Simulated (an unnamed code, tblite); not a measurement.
Forces on the cluster GaC₆⁺ at its r2SCAN-D4/def2-SVP geometry. The state is a singlet with charge 1.

The xTB rows come from tblite. The restricted singlet is unstable towards broken spin symmetry in Hartree–Fock (as tested in another run); at PBE0-D4/def2-TZVP this wasn't settled. The structure comes from a short search, and lower isomers may exist.

GFN1-xTB (tblite), largest force 1.03 eV/Å:

```xyz
7
positions Å, forces eV/Å
Ga    0.784    2.715    1.548    0.079    0.275    0.157
C     0.824   -0.416    0.310    0.379    0.746    0.519
C    -0.396   -1.364   -0.775   -0.250   -0.870   -0.493
C     0.233    0.799    0.452   -0.160   -0.565   -0.322
C    -1.396   -0.526   -1.021    0.079   -0.313   -0.079
C     0.773   -1.622   -0.200   -0.218   -0.164   -0.192
C    -0.822    0.415   -0.313    0.091    0.891    0.410
```

GFN2-xTB (tblite), largest force 1.38 eV/Å:

```
Ga 0.127 0.440 0.251
C 0.548 0.556 0.541
C -0.336 -1.165 -0.660
C -0.150 -0.529 -0.301
C 0.296 -0.264 0.066
C -0.354 0.064 -0.181
C -0.131 0.898 0.284
```

PBE0-D4/def2-TZVP (unnamed code), largest force 0.91 eV/Å:

```
Ga 0.030 0.103 0.058
C -0.500 -0.334 -0.422
C 0.155 0.524 0.298
C -0.149 -0.519 -0.292
C 0.755 0.140 0.493
C -0.489 0.769 0.022
C 0.197 -0.683 -0.157
```

Wall times with 7 atoms in the input: PBE0-D4/def2-TZVP single point in the unnamed code, 9 s on 4 threads, on Arm Neoverse N1. Each time covers all that its run computed. The hosts were shared with other jobs. The unnamed code was a development build.
